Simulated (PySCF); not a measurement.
[Ti(N(CH3)2)4], neutral singlet in the gas phase. 

Cartesian coordinates (Å):
```xyz
37

Ti     0.1781    -0.0160    -0.0566
N      1.5904    -0.2931     1.2088
C      2.5994     0.7442     1.3059
C      1.7657    -1.3742     2.1520
H      2.6446     1.1976     2.3290
H      3.6261     0.3608     1.0769
H      2.3823     1.5649     0.5878
H      2.7437    -1.9008     2.0119
H      1.7469    -1.0153     3.2131
H      0.9565    -2.1235     2.0389
N     -0.4448     1.7939     0.0426
C     -0.7069     2.7218    -1.0344
C     -0.6227     2.3606     1.3657
H     -1.7595     3.1027    -1.0152
H     -0.0420     3.6222    -0.9867
H     -0.5392     2.2352    -2.0163
H      0.0255     3.2583     1.5335
H     -1.6782     2.6856     1.5498
H     -0.3636     1.6123     2.1461
N      0.8339    -0.3660    -1.8234
C      2.2000    -0.5252    -2.2686
C     -0.1537    -0.5724    -2.8651
H      2.3905    -1.5469    -2.6869
H      2.4678     0.2033    -3.0753
H      2.9037    -0.3734    -1.4255
H     -0.0606     0.1758    -3.6929
H     -0.0691    -1.5856    -3.3346
H     -1.1809    -0.4831    -2.4491
N     -1.2715    -1.2035     0.3455
C     -1.1095    -2.5950    -0.0299
C     -2.5602    -0.8969     0.9242
H     -1.1697    -3.2823     0.8519
H     -1.8926    -2.9320    -0.7560
H     -0.1195    -2.7546    -0.5100
H     -3.4034    -1.1362     0.2264
H     -2.7496    -1.4779     1.8623
H     -2.6281     0.1815     1.1721
```
Charge 0, spin multiplicity 1.

All levels are single points at this geometry (BP86-D3(BJ)/def2-SVP); Pople sets use spherical d functions. Orbital energies aren't observables, and empty levels follow the basis.

TPSSh-D3(BJ)/def2-TZVP in PySCF gives HOMO (eV) = -5.14.

### Question
Estimate the HOMO (eV) from each of these levels: B3LYP-D3(BJ)/def2-TZVP in PySCF; PBE-D3(BJ)/def2-TZVP in PySCF; BP86/6-31G* (LANL2DZ on Ti) in PySCF; M06-2X/6-31G* (LANL2DZ on Ti) in PySCF; HF/STO-3G in PySCF.

### Answer

```
level                                   HOMO (eV)
--------------------------------------  ---------
B3LYP-D3(BJ)/def2-TZVP in PySCF             -5.62
PBE-D3(BJ)/def2-TZVP in PySCF               -4.59
BP86/6-31G* (LANL2DZ on Ti) in PySCF        -4.45
M06-2X/6-31G* (LANL2DZ on Ti) in PySCF      -6.90
HF/STO-3G in PySCF                          -6.91
```
